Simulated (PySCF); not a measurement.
Excitations are Tamm–Dancoff values on a coarser integration grid. The basis has no diffuse functions, so Rydberg states are missing or too high.

Cartesian coordinates (Å):
SMILES: C[N]([In]([N](C)C)[NH2])C
```xyz
22

C      2.9992     0.4917    -0.4262
N      1.7901    -0.1010     0.0692
C      1.9817    -1.3998     0.6473
In    -0.0211     0.7772    -0.2022
N     -0.1623     2.7820    -0.5613
N     -1.7569    -0.2218     0.1325
C     -3.0018     0.4848     0.2438
C     -1.9016    -1.6486     0.1398
H      2.8118     1.4908    -0.8515
H      3.4800    -0.1151    -1.2241
H      3.7594     0.6173     0.3739
H      2.7197    -1.3740     1.4769
H      2.3579    -2.1484    -0.0838
H      1.0451    -1.7954     1.0686
H     -0.8811     3.0452    -1.2315
H      0.7027     3.2381    -0.8406
H     -2.8434     1.5750     0.2467
H     -3.7026     0.2535    -0.5879
H     -3.5380     0.2344     1.1839
H     -2.5530    -2.0129    -0.6841
H     -2.3554    -2.0188     1.0841
H     -0.9305    -2.1540     0.0264
```
Charge 0, multiplicity 1.

Task: What is the computed S1–T1 gap (TDA), LUMO, dipole moment, S1 oscillator strength and S1 excitation (TDA) (M06-2X/def2-TZVP // PBE0-D3(BJ)/def2-SVP (PySCF))?

Result: 
The S1–T1 gap (TDA) comes out as 0.38 eV. The LUMO comes out as -0.18 eV and the dipole moment is 1.27 D. The S1 oscillator strength comes out as 0.011 and the S1 excitation (TDA) is 3.92 eV.
